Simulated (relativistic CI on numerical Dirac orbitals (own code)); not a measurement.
# Mc62+: computed level list

These numbers are calculated, not measured: Dirac-Coulomb-Breit CI, KLI orbitals optimised for each configuration, model QED, unscaled Slater integrals (own radial code, finite nucleus).

Configurations in the expansion (outside the closed core [Ar] 3d10): 4s2 4p6 4d10 4f7, 4s2 4p6 4d9 4f8, 4s2 4p6 4d10 4f6 5s, 4s2 4p5 4d10 4f8, 4s2 4p6 4d10 4f5 5s2, 4s2 4p6 4d10 4f6 5p, 4s 4p6 4d10 4f8, 4s2 4p6 4d10 4f6 6s, 4p6 4d10 4f9, 4p6 4d10 4f7 5s2. Levels of other configurations are missing.

The lowest level is 4s2 4p6 4d10 4f7 4D°_7/2, with 20 % of that term; Hund's rules for 4s2 4p6 4d10 4f7 give 8S° with J = 7/2, of which the calculation keeps J, while another term leads.

| No. | Configuration | Term | J | E (eV) | % | Next component (%) |
| --- | --- | --- | --- | --- | --- | --- |
| 1 | 4s2 4p6 4d10 4f7 | 4D° | 7/2 | 0.000 | 20 | 17 2F° |
| 2 | 4s2 4p6 4d10 4f7 | 6P° | 7/2 | 38.741 | 25 | 20 4H° |
| 3 | 4s2 4p6 4d10 4f7 | 4H° | 9/2 | 46.550 | 23 | 20 4G° |
| 4 | 4s2 4p6 4d10 4f7 | 4F° | 5/2 | 46.951 | 22 | 20 4D° |
| 5 | 4s2 4p6 4d10 4f7 | 2L° | 17/2 | 48.208 | 28 | 27 4K° |
| 6 | 4s2 4p6 4d10 4f7 | 2H° | 11/2 | 51.956 | 22 | 17 4G° |
| 7 | 4s2 4p6 4d10 4f7 | 2F° | 7/2 | 52.488 | 20 | 18 4D° |
| 8 | 4s2 4p6 4d10 4f7 | 2I° | 13/2 | 52.714 | 25 | 19 4H° |
| 9 | 4s2 4p6 4d10 4f7 | 2G° | 9/2 | 55.109 | 20 | 17 2H° |
| 10 | 4s2 4p6 4d10 4f7 | 4S° | 3/2 | 55.518 | 19 | 18 2P° |
| 11 | 4s2 4p6 4d10 4f7 | 4I° | 15/2 | 56.683 | 22 | 21 2K° |
| 12 | 4s2 4p6 4d10 4f7 | 4H° | 11/2 | 60.133 | 20 | 17 2H° |
| 13 | 4s2 4p6 4d10 4f7 | 4D° | 5/2 | 61.263 | 20 | 16 2F° |
| 14 | 4s2 4p6 4d10 4f7 | 2I° | 13/2 | 62.475 | 20 | 20 4H° |
| 15 | 4s2 4p6 4d10 4f7 | 2G° | 7/2 | 64.292 | 21 | 19 4G° |
| 16 | 4s2 4p6 4d10 4f7 | 4D° | 3/2 | 66.858 | 28 | 23 2D° |
| 17 | 4s2 4p6 4d10 4f7 | 2H° | 9/2 | 69.713 | 24 | 23 2G° |
| 18 | 4s2 4p6 4d10 4f7 | 4D° | 1/2 | 69.797 | 58 | 25 2P° |
| 19 | 4s2 4p6 4d10 4f7 | 2F° | 5/2 | 80.422 | 37 | 26 4G° |
| 20 | 4s2 4p6 4d10 4f7 | 8S° | 7/2 | 82.459 | 31 | 15 2F° |
| 21 | 4s2 4p6 4d10 4f7 | 6D° | 9/2 | 89.166 | 25 | 23 6I° |
| 22 | 4s2 4p6 4d10 4f7 | 6I° | 17/2 | 90.494 | 31 | 23 4N° |
| 23 | 4s2 4p6 4d10 4f7 | 6P° | 5/2 | 91.983 | 32 | 18 4G° |
| 24 | 4s2 4p6 4d10 4f7 | 6I° | 11/2 | 92.291 | 34 | 19 4H° |
| 25 | 4s2 4p6 4d10 4f7 | 6I° | 15/2 | 93.509 | 31 | 26 4K° |
| 26 | 4s2 4p6 4d10 4f7 | 6D° | 7/2 | 94.157 | 24 | 15 6I° |
| 27 | 4s2 4p6 4d10 4f7 | 6I° | 13/2 | 94.341 | 34 | 15 4H° |
| 28 | 4s2 4p6 4d10 4f7 | 2O° | 23/2 | 94.892 | 46 | 30 4N° |
| 29 | 4s2 4p6 4d10 4f7 | 2M° | 19/2 | 95.384 | 31 | 29 4N° |
| 30 | 4s2 4p6 4d10 4f7 | 6F° | 3/2 | 96.253 | 17 | 16 6D° |
| 31 | 4s2 4p6 4d10 4f7 | 4H° | 13/2 | 97.791 | 30 | 22 4L° |
| 32 | 4s2 4p6 4d10 4f7 | 4K° | 11/2 | 98.391 | 22 | 22 4G° |
| 33 | 4s2 4p6 4d10 4f7 | 4G° | 9/2 | 98.710 | 25 | 20 4H° |
| 34 | 4s2 4p6 4d10 4f7 | 6G° | 7/2 | 98.715 | 28 | 15 4D° |
| 35 | 4s2 4p6 4d10 4f7 | 6D° | 1/2 | 98.775 | 40 | 23 4P° |
| 36 | 4s2 4p6 4d10 4f7 | 2N° | 21/2 | 98.788 | 30 | 24 4N° |
| 37 | 4s2 4p6 4d10 4f7 | 6P° | 3/2 | 100.161 | 32 | 20 2D° |
| 38 | 4s2 4p6 4d10 4f7 | 4L° | 15/2 | 100.352 | 26 | 18 2K° |
| 39 | 4s2 4p6 4d10 4f7 | 4H° | 11/2 | 100.531 | 33 | 23 4I° |
| 40 | 4s2 4p6 4d10 4f7 | 2F° | 5/2 | 100.856 | 20 | 20 4D° |
| 41 | 4s2 4p6 4d10 4f7 | 2G° | 9/2 | 102.271 | 18 | 16 6G° |
| 42 | 4s2 4p6 4d10 4f7 | 6G° | 11/2 | 102.743 | 21 | 21 4K° |
| 43 | 4s2 4p6 4d10 4f7 | 4K° | 15/2 | 102.755 | 28 | 21 4I° |
| 44 | 4s2 4p6 4d10 4f7 | 4G° | 7/2 | 102.948 | 35 | 17 2G° |
| 45 | 4s2 4p6 4d10 4f7 | 2I° | 13/2 | 103.267 | 18 | 14 4H° |
| 46 | 4s2 4p6 4d10 4f7 | 4I° | 15/2 | 103.537 | 26 | 23 2K° |
| 47 | 4s2 4p6 4d10 4f7 | 2H° | 9/2 | 103.818 | 35 | 25 4I° |
| 48 | 4s2 4p6 4d10 4f7 | 2M° | 19/2 | 104.082 | 34 | 23 4L° |
| 49 | 4s2 4p6 4d10 4f7 | 4D° | 5/2 | 104.111 | 20 | 15 4G° |
| 50 | 4s2 4p6 4d10 4f7 | 2L° | 17/2 | 104.256 | 37 | 28 2M° |
| 51 | 4s2 4p6 4d10 4f7 | 2I° | 13/2 | 105.131 | 46 | 20 4I° |
| 52 | 4s2 4p6 4d10 4f7 | 4L° | 17/2 | 105.214 | 36 | 29 4K° |
| 53 | 4s2 4p6 4d10 4f7 | 4H° | 9/2 | 106.499 | 28 | 15 4G° |
| 54 | 4s2 4p6 4d10 4f7 | 2K° | 13/2 | 106.785 | 20 | 20 4H° |
| 55 | 4s2 4p6 4d10 4f7 | 4H° | 11/2 | 106.845 | 26 | 18 4I° |
| 56 | 4s2 4p6 4d10 4f7 | 4D° | 3/2 | 106.938 | 33 | 25 4F° |
| 57 | 4s2 4p6 4d10 4f7 | 4F° | 7/2 | 107.572 | 24 | 17 2F° |
| 58 | 4s2 4p6 4d10 4f7 | 2F° | 5/2 | 107.854 | 40 | 40 4G° |
| 59 | 4s2 4p6 4d10 4f7 | 4D° | 1/2 | 108.636 | 45 | 37 2P° |
| 60 | 4s2 4p6 4d10 4f7 | 4F° | 3/2 | 109.230 | 28 | 20 4D° |
| 61 | 4s2 4p6 4d10 4f7 | 4H° | 7/2 | 109.336 | 29 | 17 4F° |
| 62 | 4s2 4p6 4d10 4f7 | 2I° | 13/2 | 110.324 | 19 | 18 2K° |
| 63 | 4s2 4p6 4d10 4f7 | 2I° | 11/2 | 110.425 | 24 | 22 2H° |
| 64 | 4s2 4p6 4d10 4f7 | 4K° | 15/2 | 110.812 | 29 | 27 2K° |
| 65 | 4s2 4p6 4d10 4f7 | 4D° | 5/2 | 110.842 | 40 | 18 4P° |
| 66 | 4s2 4p6 4d10 4f7 | 2G° | 7/2 | 111.382 | 33 | 23 4G° |
| 67 | 4s2 4p6 4d10 4f7 | 2L° | 17/2 | 112.096 | 32 | 29 2M° |
| 68 | 4s2 4p6 4d10 4f7 | 4G° | 9/2 | 112.429 | 27 | 27 2G° |
| 69 | 4s2 4p6 4d10 4f7 | 2M° | 19/2 | 113.382 | 46 | 32 4L° |
| 70 | 4s2 4p6 4d10 4f7 | 4G° | 11/2 | 114.635 | 29 | 21 2H° |

Energies count from the lowest computed level; ° marks odd parity.

The mean weight of the leading LS term, summed over parents, in these 70 levels is 29 %, and that of the leading jj configuration (from the same eigenvectors) 96 %, so jj coupling describes them better and the LS labels are nominal.

At this charge energies of transitions that change n are usually good to better than 1 %, and those within a shell (Δn = 0) to a few per cent.

LS names give the leading component of a level, which can be under half, so a name can repeat, a term be missing and a line seem to break the LS rules.

Run time: the run behind this needed 9.6 s of wall time on one thread (processor not recorded).
